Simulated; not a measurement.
Geometry (Å), basis aug-cc-pVTZ:
```xyz
3

Ge    -0.00295    -0.00103     0.06607
H      0.03968    -1.12075    -1.07507
H      0.05474     1.15355    -1.03911
```

Output of a run of the program:

```
WARN dft: RAYON_NUM_THREADS=1 ignored (pool sized by the plan → 1); use --threads N
Functional definition: HF
integrals: 0.03 GiB planned
302 factors; integrals over basis functions are off by at most 1.2e0 eV
283 factors; integrals over basis functions are off by at most 1.3e2 eV
mean field: 0.17 GiB planned
mean field evaluation 1: about -56504.5049 eV, gradient 7.7e0 eV
mean field evaluation 2: about -56504.8326 eV, gradient 2.4e0 eV
mean field evaluation 4: about -56504.8726 eV, gradient 2.2e-1 eV
mean field -56504.87315608 eV, -2076.5157881073 hartree, gradient 1.7e-6 eV, S^2 0.000000; 0 other end points of the search recorded, 0 dependent functions left out; unrestricted orbitals would lower it
mean field evaluation 8: about -56504.8865 eV, gradient 4.4e0 eV
14 core orbitals not correlated
reference -56504.87315608 eV, -2076.5157881073 hartree; 3, 3 occupied and 88, 88 virtual orbitals, 283 factors
second order -2.87407775 eV of doubles, -0.00000000 eV of singles
Total energy: -56507.74723383 eV, -2076.6214085164 hartree
```

### Question
Write an input that produces this run.

### Answer
One answer among several that fit: 
```yaml
crystal:
  periodic: [false, false, false]
  atoms:
    - {symbol: Ge, position_ang: [-0.00295088, -0.00102521, 0.06606827]}
    - {symbol: H, position_ang: [0.03968345, -1.12074649, -1.07507425]}
    - {symbol: H, position_ang: [0.05474478, 1.15355319, -1.03911028]}
basis:
  gaussian:
    orbitals: aug-cc-pVTZ
    fitting: {mean_field: def2-universal-jkfit, correlation: aug-cc-pVTZ-RIFIT.json}
magnetization: {spin_polarized: false}
correlation: {method: mp2, electrons: outside_noble_gas}
``` A basis named .json is the Basis Set Exchange file of that set.

Keys are those of the program.
